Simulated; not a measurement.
Harmonic frequencies (cm⁻¹) at PBE0-D4/def2-TZVP from the program: 130, 170, 274, 457, 490, 587, 683, 691, 746, 782, 858, 893, 932, 1022, 1076, 1104, 1247, 1264, 1372, 1426, 1476, 1579, 1790, 2917, 3220, 3237, 3261.

Each molecule was computed in one conformer, which needn't be the lowest.

Which molecule is it?
A. `O=C1C=C(I)C(=O)O1`
B. `O=C1OCC(F)O1`
C. `C1=[CH][GeH2][CH]=C1`
D. `O=Cc1cccs1`

D.

Wall-clock times of runs on species here: PBE0-D4/def2-TZVP vibrational analysis (4 runs), 58 s to 3.5 min each. They ran on 3 to 4 threads of AMD EPYC 9R45 or Arm Neoverse V1 (where recorded), plus one NVIDIA H100 GPU for one of the runs. Some shared hosts and GPUs; development build.
